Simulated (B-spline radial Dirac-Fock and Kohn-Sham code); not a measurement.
# Energy-loss ionisation edge O1 (5s) of Bk

System: neutral berkelium, configuration [Rn] 5f9 7s2. Calculated with a B-spline atomic structure program, using the first Born approximation with generalised oscillator strengths from a Dirac-Hartree-Slater potential (longitudinal and transverse terms; continuum final states only, so no white lines or fine structure). The edge is taken at 399.0 eV (tabulated value).

Partial cross sections σ(β, Δ) in barn, integrated over a window Δ above the edge and up to the collection semi-angle β, for parallel illumination:

```
E₀ (kV)  β (mrad)  Δ = 25 eV  Δ = 50 eV  Δ = 100 eV  Δ = 200 eV  Δ = 300 eV
     60         5       35.4       64.1         108         164         194
     60        10       73.0        134         229         356         433
     60        20        127        233         401         627         770
     80         5       38.3       69.8         119         182         218
    100         5       39.9       72.9         125         193         233
    120         5          ?          ?           ?           ?           ?
    120        20        113        207         354         552         678
    120       100        371        720        1340        2320        2910
    200        10       64.8        119         207         329         408
    200        20        113        208         353         542         660
    200        50        261        502         917        1520        1850
    200       100        270        524         974        1690        2130
    300        20        124        228         388         590         709
    300       100        220        427         794        1380        1730
```

Question: Give the row for 120 kV and 5 mrad.

Answer: 40.7 b for 25 eV, 74.6 b for 50 eV, 128 b for 100 eV, 200 b for 200 eV, 243 b for 300 eV.
